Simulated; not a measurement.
Species: Cr III. Configuration: [Ar] 3d4. Method: non-relativistic Kohn-Sham, MS2 meta-GGA, spin-unpolarised, spherical densities, point nucleus; meta-GGA in the generalised Kohn-Sham scheme; computed with a radial shooting solver on a logarithmic mesh with Libxc functionals.

Local quantities along the radius. ELF = 1/(1 + alpha^2) is the electron localisation function; alpha = (tau - tau_W)/tau_unif compares the Pauli kinetic energy density with that of the uniform gas; s = |grad rho|/(2 (3 pi^2)^(1/3) rho^(4/3)) is the reduced gradient; r v_xc is r times the local exchange-correlation potential (hartree bohr, multiplicative part alone); -r V(r) is the screened charge that the Kohn-Sham potential presents (atomic units).

r (bohr)	ELF	alpha	s	r v_xc	-r V(r)
0.002365	1.000	0.01396	0.3828	-0.06600	23.82
0.00303	1.000	0.01457	0.3868	-0.08042	23.77
0.003852	1.000	0.01537	0.3918	-0.09783	23.70
0.004936	1.000	0.01648	0.3986	-0.1201	23.62
0.006326	1.000	0.01803	0.4073	-0.1477	23.50
0.008042	1.000	0.02016	0.4184	-0.1801	23.36
0.01031	0.999	0.02336	0.4333	-0.2204	23.18
0.0131	0.999	0.02804	0.4523	-0.2665	22.95
0.01679	0.999	0.03571	0.4782	-0.3221	22.66
0.02134	0.998	0.04814	0.5116	-0.3838	22.31
0.02735	0.995	0.07133	0.5575	-0.4573	21.87
0.03505	0.986	0.1174	0.6181	-0.5467	21.34
0.04455	0.957	0.2132	0.6911	-0.6587	20.76
0.05709	0.837	0.4406	0.7682	-0.6377	19.90
0.07258	0.541	0.9211	0.7898	-0.4549	18.79
0.093	0.293	1.555	0.6478	-0.5454	17.78
0.1182	0.309	1.495	0.3980	-0.5895	16.60
0.1515	0.559	0.8878	0.2911	-0.7502	15.33
0.1942	0.783	0.5266	0.3681	-1.038	14.08
0.2468	0.836	0.4422	0.5339	-1.067	12.60
0.3163	0.698	0.6584	0.7676	-0.5731	10.60
0.4021	0.248	1.743	0.8557	-0.7414	9.350
0.5152	0.172	2.195	0.3764	-0.7355	7.841
0.655	0.563	0.8817	0.2217	-0.9729	6.586
0.8394	0.792	0.5127	0.4055	-1.278	5.475
1.076	0.763	0.5575	0.6634	-1.126	4.255
1.367	0.555	0.8946	0.9965	-0.8002	3.305
1.752	0.223	1.865	1.474	-0.7044	2.892
2.228	0.059	4.005	2.136	-0.5429	2.603
2.854	0.014	8.346	3.360	-0.4199	2.434
3.629	0.003	18.84	6.152	-0.3146	2.317
4.65	0.000	61.21	14.25	-0.1890	2.189

On this mesh the ELF has minima near r = 0.10, 0.46 bohr, which separate the shells, and maxima near 0.25 (0.84), 0.95 (0.80).

Run time: the run behind this took 0.06 s (wall time) on one thread (processor not recorded).
